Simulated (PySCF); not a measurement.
How methods differ on the ionisation energy of U⁷⁴⁺

U⁷⁴⁺ [Ar] (1S) → U⁷⁵⁺ [Ne] 3s2 3p5 (2P), as a difference of total energies. Computed with PySCF 2.14 in an even-tempered Gaussian basis (17 s from 25 bohr⁻², ratio 2.5; 13 p from 33 bohr⁻², ratio 2.5; 4 d from 130 bohr⁻², ratio 2.7; 4 f from 200 bohr⁻², ratio 2.7), with scalar relativity by spin-free X2C-1e. Correlated levels: outer shells: 1s2 frozen; virtual orbitals above 40 to 60 times the deepest correlated orbital energy dropped. The calculations carry no spin-orbit coupling.

| method | ionisation energy (eV) |
| --- | --- |
| UHF | 10021.3 |
| LDA | 10020.6 |
| PBE | 10022.1 |
| PBE0 | 10022.5 |
| r2SCAN | 10024.2 |
| M06-L | 10023.5 |
| r2SCAN0 | 10024.0 |
| MP2 (outer shells) | 10022.6 |
| SCS-MP2 (outer shells) | 10022.4 |

A first-order spin-orbit estimate (lowest level to lowest level, LS coupling) adds -300.3 eV.

Breit and QED terms and the two-electron picture change are absent.

For comparison: 9720 ± 90 eV (theoretical estimate listed by NIST; NIST Atomic Spectra Database, ionization energies).
